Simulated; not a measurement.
Gas-phase electronic energies from the program, PBE0-D4/def2-TZVP geometries. CCSD(T)/CBS is the MP2 limit (def2-TZVPP, def2-QZVPP) plus CCSD(T) − MP2 in def2-TZVPP, frozen cores. Functionals use def2-TZVPP. B3LYP here is the variant with VWN-RPA as its local correlation; programs differ in this. For Se outer-core shells are correlated without core-valence functions, which leaves a few kJ/mol of doubt a bond. Scalar relativity is left out up to krypton. One conformer a species, not always the lowest. Close contacts that the SMILES don't draw, and that count in the energies: Cl···B 2.22 Å in `B[SiH2]CCl`.

Consider the redistribution: `B[SiH2]CCl` + `CB(Cl)[SeH]` → `BB(C)Cl` + `ClC[SiH2][SeH]`.

| level | ΔE (kcal/mol) | difference from CCSD(T)/CBS |
| --- | --- | --- |
| PBE-D4 | 3.2 | 3.5 |
| B3LYP-D4 | -1.9 | -1.6 |
| ωB97X-V | -1.1 | -0.8 |
| ωB97M-V | -0.2 | 0.1 |
| PBE | 2.4 | 2.7 |
| B3LYP | -3.3 | -3.0 |
| HF/def2-TZVPP | -11.6 | -11.3 |
| MP2/def2-TZVPP | 1.6 | 1.9 |
| SCS-MP2/def2-TZVPP | -0.6 | -0.3 |
| CCSD/def2-TZVPP | -1.4 | -1.1 |
| CCSD(T)/def2-TZVPP | 0.7 | 1.0 |
| MP2/def2-QZVPP | 0.9 | 1.2 |
| SCS-MP2/def2-QZVPP | -1.4 | -1.1 |
| HF/CBS(def2) | -12.0 | -11.7 |
| MP2/CBS(def2) | 0.5 | 0.8 |
| CCSD/CBS(def2) | -2.5 | -2.2 |
| CCSD(T)/CBS | -0.3 | 0 |

Largest T1 diagnostic among the species: 0.011.

From PBE to PBE0 (25 % exact exchange), in def2-TZVPP and without D4, ΔE moves by −1.6 kcal/mol. In def2-TZVPP, CCSD(T) changes the Hartree–Fock value by +12.3 kcal/mol (the triples alone add +2.2 kcal/mol) and MP2 changes it by +13.2 kcal/mol.

CCSD(T)/CBS has its own doubt, a few kJ/mol and more with outer-core shells, so smaller differences from it don't rank the levels.

Wall times of runs on species here (8 to 10 atoms): PBE-D4/def2-TZVPP single point (4 runs), 2 to 3.6 s each; B3LYP-D4/def2-TZVPP single point (4 runs), 3.8 to 7 s each; B97M-V/def2-TZVPP single point (3 runs), 7.5 to 15 s each; wB97M-V/def2-TZVPP single point (4 runs), 9.5 to 17 s each; PBE0-D4/def2-TZVP relaxation (4 runs), 18 to 60 s each; PBE0-D4/def2-TZVP vibrational analysis (3 runs), 99 s to 2.9 min each. They ran on 2 to 4 threads of Arm Neoverse V1 or Arm Neoverse V2. The hosts were shared, and the program was a development build.
